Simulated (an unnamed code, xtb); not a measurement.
# Isomers of C4H2Cl2F2 in order of energy

4 gas-phase structures of C4H2Cl2F2, from a drawn sample of its isomers (lower ones may exist). Each was relaxed with GFN2-xTB; where two conformers were screened, the lower at r2SCAN-D4/def2-SVP is listed:

A. `FC(F)(Cl)C#CCCl`, a singlet
B. `FC1(F)[C@H]2[C@@H]1C2(Cl)Cl`, a singlet
C. `C#C[C@@](F)(Cl)[C@@H](F)Cl`, a singlet
D. `C=C(Cl)/C(F)=C(/F)Cl`, a singlet

**Question.** Estimate their order in r2SCAN-D4/def2-SVP energy at these geometries, lowest first.

**Answer.** Calculated order at r2SCAN-D4/def2-SVP: D (0.0), A (35.0), B (51.5), C (71.9) kJ/mol.

Energies above the lowest of each column, in kJ/mol; the last columns are at PBE-D3(BJ)/def2-SVP geometries (a dash: not run or not comparable):

```json
{"structure": "D", "GFN2-xTB": "0.0", "HF/STO-3G": "38.5", "r2SCAN-D4/def2-SVP": "0.0", "PBE-D3(BJ)/def2-SVP": "0.0", "CCSD(T)/def2-SVP + ΔMP2/def2-TZVPP": "0.0"}
{"structure": "A", "GFN2-xTB": "33.4", "HF/STO-3G": "0.0", "r2SCAN-D4/def2-SVP": "35.0", "PBE-D3(BJ)/def2-SVP": "44.0", "CCSD(T)/def2-SVP + ΔMP2/def2-TZVPP": "18.7"}
{"structure": "B", "GFN2-xTB": "51.2", "HF/STO-3G": "75.2", "r2SCAN-D4/def2-SVP": "51.5", "PBE-D3(BJ)/def2-SVP": "52.5", "CCSD(T)/def2-SVP + ΔMP2/def2-TZVPP": "63.7"}
{"structure": "C", "GFN2-xTB": "74.3", "HF/STO-3G": "52.4", "r2SCAN-D4/def2-SVP": "71.9", "PBE-D3(BJ)/def2-SVP": "84.1", "CCSD(T)/def2-SVP + ΔMP2/def2-TZVPP": "–"}
```

CCSD(T)/def2-SVP + ΔMP2/def2-TZVPP puts D lowest of those it was run on; HF/STO-3G picks A. Flexible structures stand in one conformer each, not always the lowest. Frequencies (GFN2-xTB) were run for A, B, D alone. ΔMP2 is the change of the MP2 energy from the smaller to the larger basis.

Over these structures GFN2-xTB departs from r2SCAN-D4/def2-SVP by 1.1 kJ/mol on average once a common shift is removed. The r2SCAN-D4/def2-SVP energy: about 3.6 s on a shared host (unnamed code, xtb 6.7.1).
